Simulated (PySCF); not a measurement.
# Electron correlation in Ti (titanium, neutral)

[Ar] 3d2 4s1 4p1, one real determinant (an excited configuration). Calculation: PySCF 2.14, in jorge-TZP-DKH (9s6p3d2f1g, 65 functions); the spin-free X2C one-electron Hamiltonian (Gaussian nucleus). Frozen: [Ne]; 12 electrons correlated.

```json
{"level": "CCSD", "correlation energy (mhartree)": "-300.44"}
{"level": "(T)", "correlation energy (mhartree)": "-6.84"}
{"level": "CCSD(T)", "correlation energy (mhartree)": "-307.28"}
```

Diagnostics: T1 = 0.0097, D1 = 0.0331, largest double amplitude 0.057.

The real determinant used has ⟨L²⟩ near 14 against 20 for a pure G term, so it mixes terms.

Cost of the coupled-cluster step: about 27 core-seconds, for 12 correlated electrons.

The basis was made for the ground configuration and has no added diffuse functions, which can raise the energy of the promoted electron.

The reference is one real determinant that mixes LS terms of this configuration.

This basis was not built for core-valence correlation, so the inner-shell part is incomplete.
